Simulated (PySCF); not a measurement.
Finite-field polarisability of As⁺ (arsenic, charge +1)

[Ar] 3d10 4s2 4p2, high-spin 3P determinant. All numbers are calculated (PySCF 2.14, the spin-free X2C one-electron Hamiltonian (Gaussian nucleus), in aug-cc-pVTZ-DK (7s6p4d2f, 59 functions)). Frozen: [Ar] 3d10. Energy changes in a uniform field (μhartree):

| axis | F (au) | HF | MP2 | CCSD | CCSD(T) |
| --- | --- | --- | --- | --- | --- |
| x | 0.0036 | -102.736 | -101.294 | -100.875 | -100.883 |
| x | 0.0072 | -411.003 | -405.240 | -403.562 | -403.596 |
| y | 0.0034 | -100.524 | -99.289 | -98.936 | -98.963 |
| y | 0.0068 | -402.273 | -397.335 | -395.920 | -396.030 |

By symmetry the remaining axis equals y.

Question: Derive α along x at CCSD(T) from the two fields.

Answer: With ΔE = −αF²/2 − γF⁴/24, α = −(16 ΔE(F) − ΔE(2F))/(6F²) = 15.57 bohr³.

Question: And the mean polarisability at each level?

Answer: The components xx, yy, zz at CCSD(T) are 15.57, 17.12, 17.12, the third axis being equal by symmetry to one of the two computed. Means: HF 16.88, MP2 16.66, CCSD 16.60, CCSD(T) 16.60 bohr³.
